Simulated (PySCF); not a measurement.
HIn, charge +1, doublet, at the geometry of the source list (a state made from the parent by changing its charge; the spin is typed, not shown lowest) (core potentials on In); PySCF with PBE/def2-SVP, COSMO(dimethylsulfoxide).

Here is a job for PySCF.
```python
from pyscf import gto, scf, dft, solvent

mol = gto.M(
    atom='''
In    0.58030000    0.14420000   -0.78290000
H    -0.58030000   -0.14420000    0.78290000
''',
    basis='def2-svp',
    ecp={'In': 'def2-svp'},
    charge=1,
    spin=1,
    verbose=4,
)

mf = dft.UKS(mol)
mf.xc = 'pbe'
mf = mf.PCM()
mf.with_solvent.method = 'COSMO'
mf.with_solvent.eps = 46.826
mf.kernel()
```

The log (banner, timings and long lists left out):

```
PySCF version 2.14.0

[INPUT] verbose = 4
[INPUT] num. atoms = 2
[INPUT] num. electrons = 21
[INPUT] charge = 1
[INPUT] spin (= nelec alpha-beta = 2S) = 1
[INPUT] symmetry False subgroup None
[INPUT] Mole.unit = angstrom
[INPUT] Symbol           X                Y                Z      unit          X                Y                Z       unit  Magmom
[INPUT]  1 In     0.580300000000   0.144200000000  -0.782900000000 AA    1.096608070085   0.272498507162  -1.479466582922 Bohr   0.0
[INPUT]  2 H     -0.580300000000  -0.144200000000   0.782900000000 AA   -1.096608070085  -0.272498507162   1.479466582922 Bohr   0.0

nuclear repulsion = 5.64025122311244
number of shells = 13
number of NR pGTOs = 68
number of NR cGTOs = 31
basis = def2-svp
ecp = {'In': 'def2-svp'}

******** <class 'pyscf.solvent._attach_solvent.PCMUKS'> ********
method = PCMUKS
initial guess = minao
damping factor = 0
level_shift factor = 0
DIIS = <class 'pyscf.scf.diis.CDIIS'>
diis_start_cycle = 1
diis_space = 8
diis_damp = 0
SCF conv_tol = 1e-09
SCF conv_tol_grad = None
SCF max_cycles = 50
direct_scf = True
direct_scf_tol = 1e-13
number electrons alpha = 11  beta = 10
XC library pyscf.dft.libxc version 7.1.2
    S. Lehtola, C. Steigemann, M. J. T. Oliveira, and M. A. L. Marques,  SoftwareX 7, 1–5 (2018)
XC functionals = pbe
    J. P. Perdew, K. Burke, and M. Ernzerhof,  Phys. Rev. Lett. 77, 3865 (1996)
    J. P. Perdew, K. Burke, and M. Ernzerhof,  Phys. Rev. Lett. 78, 1396 (1997)
    J. P. Perdew, K. Burke, and M. Ernzerhof,  Phys. Rev. Lett. 77, 3865 (1996)
    J. P. Perdew, K. Burke, and M. Ernzerhof,  Phys. Rev. Lett. 78, 1396 (1997)
radial grids:
    Treutler-Ahlrichs [JCP 102, 346 (1995); DOI:10.1063/1.469408] (M4) radial grids

becke partition: Becke, JCP 88, 2547 (1988); DOI:10.1063/1.454033
pruning grids: <function nwchem_prune>
grids dens level: 3
symmetrized grids: False
atomic radii adjust function: <function treutler_atomic_radii_adjust>
small_rho_cutoff = 0
******** <class 'pyscf.solvent.pcm.PCM'> (In testing) ********

WARN: PCM is an experimental feature. It is still in testing.
Features and APIs may be changed in the future.

lebedev_order = 29 (302 grids per sphere)
eps = 46.826
frozen = False
Set gradient conv threshold to 3.16228e-05
tot grids = 31688
PCM E_diel = -0.207899244466212
Solvent Energy = -0.207899244466212
init E= -170.09532638194

PCM E_diel = -0.117679040885055
Solvent Energy = -0.117679040885055
cycle= 1 E= -190.042135899832  delta_E= -19.9  |g|= 1.18  |ddm|= 8.58
PCM E_diel = -0.133174351241096
Solvent Energy = -0.133174351241096
cycle= 2 E= -190.046370613679  delta_E= -0.00423  |g|= 1.15  |ddm|= 3.22
PCM E_diel = -0.110944809677425
Solvent Energy = -0.110944809677425
cycle= 3 E= -190.52186545278  delta_E= -0.475  |g|= 0.0872  |ddm|= 1.44
PCM E_diel = -0.112038759336675
Solvent Energy = -0.112038759336675
cycle= 4 E= -190.526581538581  delta_E= -0.00472  |g|= 0.0169  |ddm|= 0.23
PCM E_diel = -0.11168794026223
Solvent Energy = -0.11168794026223
cycle= 5 E= -190.526922476989  delta_E= -0.000341  |g|= 0.0023  |ddm|= 0.0513
PCM E_diel = -0.111688934999139
Solvent Energy = -0.111688934999139
cycle= 6 E= -190.526928374878  delta_E= -5.9e-06  |g|= 0.000384  |ddm|= 0.00676
PCM E_diel = -0.111690085756395
Solvent Energy = -0.111690085756395
cycle= 7 E= -190.526928562076  delta_E= -1.87e-07  |g|= 7.93e-05  |ddm|= 0.00115
PCM E_diel = -0.11168899020247
Solvent Energy = -0.11168899020247
cycle= 8 E= -190.526928572887  delta_E= -1.08e-08  |g|= 2.4e-05  |ddm|= 0.000319
PCM E_diel = -0.111688889518338
Solvent Energy = -0.111688889518338
cycle= 9 E= -190.526928573816  delta_E= -9.29e-10  |g|= 1.47e-06  |ddm|= 8.64e-05
PCM E_diel = -0.111688900700485
Solvent Energy = -0.111688900700485
Extra cycle  E= -190.526928573818  delta_E= -2.42e-12  |g|= 9.72e-07  |ddm|= 5.42e-06
converged SCF energy = -190.526928573818  <S^2> = 0.75828917  2S+1 = 2.0082721
```
